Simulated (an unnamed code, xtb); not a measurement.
Final energies of C4H12Si (drawn as CC[SiH](C)C), multiplicity 1 in kcal/mol relative to the start "torsions set: C1-C2-Si3-C4 = 180 deg, H6-C1-C2-Si3 = 0 deg, C2-Si3-C4-H12 = -120 deg", each level at its own relaxed geometry (xtb for GFN2-xTB, else the unnamed code in def2-TZVP; the unnamed code runs restricted). A star marks a level that ends at another structure (bonds, symmetry or shape) than PBE0. An optimiser finds the nearest stationary point, so a lower structure may exist.

The structure taken as zero, at PBE0/def2-TZVP:

```xyz
17

C      0.1405    -0.0460    -2.3079
C     -0.5083    -0.6197    -1.0512
Si     0.3757    -0.1914     0.5539
C     -0.4756    -1.0190     2.0054
C      0.4446     1.6655     0.8106
H      1.1749    -0.3847    -2.4122
H     -0.3943    -0.3449    -3.2135
H      0.1580     1.0469    -2.2881
H     -0.5607    -1.7125    -1.1213
H     -1.5475    -0.2776    -0.9723
H      1.7775    -0.7055     0.4633
H     -1.5062    -0.6681     2.1086
H      0.0457    -0.8036     2.9416
H     -0.5022    -2.1044     1.8806
H     -0.5611     2.0910     0.8721
H      0.9706     2.1632    -0.0077
H      0.9682     1.9107     1.7382
```
Charge 0, spin multiplicity 1.

| start | ends at PBE0 as | GFN2-xTB | PBE | PBE0 |
|---|---|---|---|---|
| flat 2D drawing with 0.05 A of noise | same bonds (Cs); against the zero: another conformation, C–C–Si–C torsions 61° against 60/177° | 0.0* | 0.2 | 0.2 |
| force-field geometry of the drawing | same bonds (Cs); against the zero: another conformation, C–C–Si–C torsions 61° against 60/177° | 0.2 | 0.2 | 0.2 |
| torsions set: C1-C2-Si3-C4 = 180 deg, H6-C1-C2-Si3 = 0 deg, C2-Si3-C4-H12 = -120 deg | same bonds (C1) | 0.0 | 0.0 | 0.0 |

* flat 2D drawing with 0.05 A of noise, GFN2-xTB: same bonds (C1); against PBE0: another conformation, C–C–Si–C torsions 59/179° against 61°.

torsions set: C1-C2-Si3-C4 = 180 deg, H6-C1-C2-Si3 = 0 deg, C2-Si3-C4-H12 = -120 deg at PBE0: On the way the run lingered on a plateau 3.77 kcal/mol above its end.
